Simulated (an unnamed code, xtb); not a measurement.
PBE against CCSD(T) for SnF2, multiplicity 1. Each level is taken at its own relaxed geometries (xtb for GFN-FF, GFN1-xTB; the unnamed code for the rest; where no basis is named, def2-TZVP with def2 ECPs; correlated levels with the program's default frozen cores; DFT functionals carry a dispersion term only where D3 is named).

The structure compared is the lowest at CCSD(T) among those that both levels reach and that pass the checks made (modes over 15 cm⁻¹, clear bonding, no singlet with degenerate open orbitals and, where defined, T1 under 0.022 for singlets or 0.03 for open shells and <S²> within 0.1 of the pure value). Its geometry at CCSD(T):

```xyz
3

Sn     0.0549    -0.0071     0.8595
F      0.6481     1.2615    -0.4625
F     -0.7029    -1.2543    -0.3971
```
Charge 0, spin multiplicity 1.

```json
[
 {"quantity": "mean F–Sn bond (Å)", "GFN-FF": "1.876", "GFN1-xTB": "1.960", "PBE": "1.961", "CAM-B3LYP": "1.932", "MP2": "1.929", "CCSD(T)": "1.926", "PBE − CCSD(T)": "+0.035"},
 {"quantity": "highest mode (cm⁻¹)", "GFN-FF": "-", "GFN1-xTB": "478", "PBE": "570", "CAM-B3LYP": "612", "MP2": "619", "CCSD(T)": "623", "PBE − CCSD(T)": "-52"},
 {"quantity": "harmonic zero-point energy (kcal/mol)", "GFN-FF": "-", "GFN1-xTB": "1.49", "PBE": "1.86", "CAM-B3LYP": "2.00", "MP2": "2.03", "CCSD(T)": "2.04", "PBE − CCSD(T)": "-0.18"}
]
```

A dash: that level gave no like point that passes the checks, or, for GFN-FF, its modes and saddle points are not compared.

The ab initio and DFT runs are restricted. CCSD(T) started from a stationary point reached with frozen-core MP2/def2-TZVP with def2 ECPs. Only some starts were tried; other isomers or loose complexes may lie lower. Modes are matched by rank, not by symmetry. 

CCSD(T) is a level with limits of its own, so these are differences from it and not errors. Differences are taken before rounding.
CCSD(T): Frozen orbitals beyond the core potentials: 6.
GFN-FF builds its bonding topology from the geometry at which each relaxation starts.
Bonds are judged by distance (1.2 times the sum of covalent radii, 1.32 for bridging hydrogen, 1.5 where pieces are held stiffly; atoms across a flat four-ring of two O, N, S or halogen bridges, and doubly bridged s-block atoms, are not joined).
